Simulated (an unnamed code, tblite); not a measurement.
Isomers of Si5Se5 (singlet), found by a short tight-binding search and relaxed with PBE-D4/def2-SVP in the unnamed code.

The xTB rows come from tblite. Correlated methods freeze 70 core orbitals; core or outer-core shells of Se are correlated, in sets that lack core-valence functions.

Other spin states weren't relaxed.

A:

```xyz
10

Si   -2.3300    0.5596    0.1351
Si   -1.0753   -0.4843    2.3569
Si    1.3309   -0.3448    2.0609
Si   -0.3668   -1.9473   -1.4457
Si    1.0809    0.9684   -0.9069
Se    1.6857   -1.2798   -0.2408
Se   -0.0175    1.5603    1.1968
Se   -1.8585   -1.8358    0.5418
Se   -0.9153    0.4318   -2.0541
Se    2.4660    2.3720   -1.6439
```

B:

| atom | x (Å) | y (Å) | z (Å) |
| --- | --- | --- | --- |
| Si1 | 1.273 | -2.657 | 1.544 |
| Si2 | -1.428 | 2.007 | 1.136 |
| Si3 | -0.729 | -1.329 | -1.569 |
| Si4 | 0.515 | 1.761 | -2.425 |
| Si5 | 0.569 | -0.353 | 1.082 |
| Se6 | 0.731 | 1.580 | 2.222 |
| Se7 | -1.727 | -0.475 | 0.559 |
| Se8 | 0.206 | -3.317 | -0.336 |
| Se9 | 1.435 | -0.132 | -1.151 |
| Se10 | -0.845 | 2.915 | -1.063 |

C:

```csv
atom,x (Å),y (Å),z (Å)
Si1,0.187,-0.894,-2.241
Si2,-0.897,-2.201,0.457
Si3,-1.065,2.138,0.607
Si4,1.915,1.164,-0.713
Si5,0.736,-0.256,2.218
Se6,-0.345,1.498,-1.653
Se7,1.483,-1.279,-0.023
Se8,-1.704,-2.168,-1.735
Se9,1.324,2.054,1.527
Se10,-1.635,-0.056,1.555
```

D:

```xyz
10

Si   -0.103   -0.207   -0.728
Si   -0.769    0.103    2.556
Si    3.013    0.803   -1.376
Si    1.536    0.813    2.028
Si   -3.223   -1.097    0.054
Se    2.159   -0.755    0.275
Se   -1.095   -1.753    1.017
Se    1.088    0.697   -2.610
Se   -2.225   -0.316   -1.852
Se   -0.380    1.711    0.636
```

Problem. Estimate which lies lowest at each level, and how far above it the others are (kJ/mol).

Solution. 
```csv
level,A,B,C,D
GFN1-xTB,0.0,22.3,83.3,121.8
GFN2-xTB,71.5,46.1,0.0,123.1
HF/STO-3G,145.7,1.3,0.0,150.6
HF/def2-SVP,81.3,0.0,69.5,80.3
LDA (SPW92)/def2-TZVP,0.0,32.9,4.7,63.9
PBE-D4/def2-SVP,5.1,20.6,0.0,58.2
PBE-D4/def2-TZVP,1.4,28.0,0.0,65.6
r2SCAN-D4/def2-TZVP,0.0,16.4,14.9,59.8
PBE0-D4/def2-SVP,2.1,9.4,0.0,52.8
PBE0-D4/def2-TZVP,0.0,19.5,1.5,63.6
MP2/def2-SVP,0.0,7.3,16.9,47.8
```
Point groups (tolerance 0.1 Å): A not assigned, B not assigned, C Cs, D Cs. Lower isomers may exist. From def2-SVP to def2-TZVP the PBE0 values move by up to 10.8 kJ/mol, so results in the small set are rough.

Run times (inputs of 10 atoms): wall time on Intel Xeon at 2.5 GHz. For example: PBE-D4/def2-SVP single point in the unnamed code (4 runs), 7.5 to 8 s each on 6 threads; PBE0-D4/def2-SVP single point in the unnamed code (4 runs), 20 to 23 s each on 6 threads; MP2/def2-SVP single point in the unnamed code (4 runs), 25 to 31 s each on 6 threads; r2SCAN-D4/def2-TZVP single point in the unnamed code (4 runs), 35 to 46 s each on 6 threads; PBE0-D4/def2-TZVP single point in the unnamed code (4 runs), 74 to 80 s each on 6 threads. The times give a sense of scale, and aren't a controlled comparison. The hosts were shared with other jobs. The unnamed code was a development build.
